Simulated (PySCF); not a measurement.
**Two structures, one formula**

Two relaxed structures of C2H3AlS, singlet (PBE0-D4/def2-TZVP; forces vanish, vibrations not checked).

A:

Al1  (0.782, -0.059, 0.652)
C2  (-0.457, 1.168, 0.057)
C3  (0.218, -1.605, -0.384)
S4  (-0.320, -2.744, -1.244)
H5  (-1.197, 0.875, -0.685)
H6  (-0.566, 2.209, 0.356)
H7  (2.006, -0.227, 1.630)
(Å)

B:

```
7
angstrom
Al -0.4595 1.2121 0.0573
C 0.6035 -0.3635 0.3904
C 0.3112 -1.4316 -0.2917
S -0.1032 -2.6607 -1.1466
H -1.6163 1.1235 -1.0155
H -0.1145 2.5187 0.8813
H 1.4135 -0.3697 1.1142
```

PySCF 2.14 with density fitting (its default auxiliary sets; JK sets also for MP2 and CCSD(T)); basis: def2-TZVPP; cores frozen in the correlated methods. B3LYP uses VWN-RPA correlation.

**Question.** Which structure is lower at CCSD(T), and by how much? (Judge from chemistry; the value comes from the calculation.)

**Answer.** By the calculation: B, by 42.12 kcal/mol (electronic energy, against the other). By their contacts, A is C₂H₃AlS ([CH2][AlH][C][S]) and B is C₂H₃AlS ([AlH2][CH][C][S]).

All methods give the same order:

| method | E(B) − E(A) (kcal/mol) |
| --- | --- |
| PBE-D4 | -42.51 |
| r2SCAN-D4 | -45.06 |
| PBE0-D4 | -49.44 |
| B3LYP-D4 | -46.50 |
| wB97M-V | -52.37 |
| HF | -62.47 |
| MP2 | -46.23 |
| CCSD | -48.50 |
| CCSD(T) | -42.12 |

T1 diagnostic: at most 0.029. The T1 diagnostic is large here, which may signal multireference character or strong orbital relaxation, so CCSD(T) is less sure. The restricted Hartree–Fock reference is unstable towards an unrestricted one at one or more of these structures. A large double-excitation amplitude points to some diradical character; no triplet was computed.

Labels in which every atom is bracketed show which atoms are joined, not bond orders.

For scale, one of the runs: CCSD(T)/def2-TZVPP, 188 basis functions, launched by `OMP_NUM_THREADS=2 python run.py`. Hardware: 2 CPU threads of an Intel Xeon 6975P-C, shared host. Wall time 2.9 min; peak host memory 1.7 GiB.
